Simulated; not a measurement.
Values are calculated unless marked as measured or tabulated.
Ac61+, configuration [Ar] 3d10 (the NIST ground configuration).

Code: a radial shooting solver on a logarithmic mesh with Libxc functionals. Model: Dirac Kohn-Sham, relativistic LDA (MacDonald-Vosko exchange, VWN5 correlation), spin-unpolarised, spherical densities, finite nucleus; Fermi nuclear charge, rms radius 5.6697 fm.

Energy parts (Ry):
total: -44996.5751
kinetic: 54823.8186
electron-nucleus: -106351.4054
Hartree: 7001.0266
exchange-correlation: -470.0149

Orbitals (lengths in bohr, moments of r in powers of bohr; <r^-3> diverges for s and p1/2):
| orbital | occ. | eigenvalue (Ry) | <r^-3> | <1/r> | <r> | small-component weight |
|---|---|---|---|---|---|---|
| 1s1/2 | 2 | -8066.818 | - | 115.0 | 0.01440 | 1.17e-01 |
| 2s1/2 | 2 | -1710.723 | - | 28.96 | 0.05958 | 2.75e-02 |
| 2p1/2 | 2 | -1661.427 | - | 28.91 | 0.04841 | 2.77e-02 |
| 2p3/2 | 4 | -1424.676 | 31230 | 21.93 | 0.05810 | 2.38e-02 |
| 3s1/2 | 2 | -615.9932 | - | 10.83 | 0.1520 | 9.81e-03 |
| 3p1/2 | 2 | -594.1059 | - | 10.74 | 0.1426 | 9.76e-03 |
| 3p3/2 | 4 | -537.1909 | 8093 | 8.898 | 0.1587 | 8.68e-03 |
| 3d3/2 | 4 | -502.9923 | 1446 | 8.780 | 0.1365 | 8.51e-03 |
| 3d5/2 | 6 | -490.9199 | 1137 | 8.394 | 0.1414 | 8.24e-03 |

The highest occupied level is 3d5/2 at -6679.3 eV. Summed over all electrons, <r^2> = 0.4748 bohr^2, which gives a Langevin (diamagnetic) susceptibility term of -0.376 x 10^-6 cm^3/mol. For comparison, the ionisation energy in NIST's Atomic Spectra Database is 6767 eV (theoretical). In exact Kohn-Sham theory the highest level is minus the ionisation energy, but local and semilocal functionals leave it too shallow, through self-interaction and a potential that decays too fast; potentials with the right tail come closer. The electron density at the nucleus is 4.718e+06 e/bohr^3. The density falls to 0.001 e/bohr^3 at r = 0.53 bohr.

Run time: the run behind this took 0.06 s of wall time on one thread (processor not recorded).
